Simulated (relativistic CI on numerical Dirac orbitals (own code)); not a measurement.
## Bh65+: sensitivity of the levels to the model

Base calculation: Dirac-Coulomb-Breit CI, KLI orbitals optimised for each configuration, model QED (radiative potential, 1s self-energy scaled to tabulated hydrogen-like ionisation energies), unscaled Slater integrals.

Configuration list (outside the closed core [Ar] 3d10): 4s2 4p6 4d6, 4s2 4p6 4d5 4f, 4s2 4p5 4d7, 4s2 4p4 4d8, 4s 4p6 4d7, 4s 4p6 4d6 4f, 4p6 4d8, 4s2 4p6 4d5 5s, 4s 4p5 4d8, 4s2 4p6 4d5 5d, 4s2 4p4 4d7 5s, 4s2 4p6 4d4 5s2, 4s2 4p6 4d5 6s, 4s 4p6 4d6 5s, 4s 4p6 4d5 5s2, 4p6 4d7 5s. Levels of other configurations are missing.

The lowest level and the first level of each name with at least 55 % of one term (blank where a level has no safe partner in the second run):

```tsv
Level	Base (eV)	Shift (eV)
4s2 4p6 4d6 3F_4	0.000	0.000
4s2 4p6 4d6 3P_0	18.388	+0.001
4s2 4p6 4d6 3G_5	124.652	0.000
4s2 4p6 4d6 3H_6	125.120	0.000
4s2 4p6 4d6 3P_1	139.583	0.000
4s2 4p6 4d6 3F_3	140.615	0.000
4s2 4p6 4d6 5D_2	239.955	0.000
4s2 4p6 4d6 5D_0	241.359	0.000
4s2 4p6 4d6 3H_5	247.663	0.000
4s2 4p6 4d6 1I_6	250.301	-0.001
4s2 4p6 4d6 1S_0	289.189	+0.001
4s2 4p5 4d7 3P°_0	422.914	+0.228
```

At this charge energies of transitions that change n are usually good to better than 1 %, and those within a shell (Δn = 0) to a few per cent.

**Question.** One thing was changed in a second run, which moved the levels as shown. Which?
A. QED terms removed
B. Breit term removed
C. configuration mixing switched off
D. P86 correlation estimate

**Answer.** D. P86 correlation estimate. A correlation estimate moves all levels of a configuration together before mixing; mixed levels move by a weighted share.

LS names give the leading component of a level, which can be under half, so a name can repeat, a term be missing and a line seem to break the LS rules.

Run times: two timed runs behind this took 2.6 s of wall time each, on one thread (processor not recorded).
